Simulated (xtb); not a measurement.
Here is a job for xtb: a single point on the triplet of the adduct H3N–BF3, an excited state (the ground state is a closed-shell singlet).
```
$ xtb mol.xyz --gfn 2 --chrg 0 --uhf 2 --json

# file mol.xyz
8

B     -0.10450000     0.52980000     0.66980000
F      1.15300000     0.88640000     1.00610000
F     -0.73210000    -0.22820000     1.59350000
F     -0.85430000     1.53830000     0.17730000
N      0.10540000    -0.53430000    -0.67550000
H     -0.51130000    -0.22850000    -1.42320000
H     -0.13300000    -1.47620000    -0.37730000
H      1.07680000    -0.48730000    -0.97070000
```

Task: Predict the total energy from GFN2-xTB run with xtb 6.7.1.

Result: -19.6133 Eh

Task: Predict the dipole moment from GFN2-xTB.

Result: 3.45 D

Task: What partial charges in atom order does GFN2-xTB give?

Result: B1 0.53, F2 -0.24, F3 -0.24, F4 -0.24, N5 -0.26, H6 0.15, H7 0.15, H8 0.15
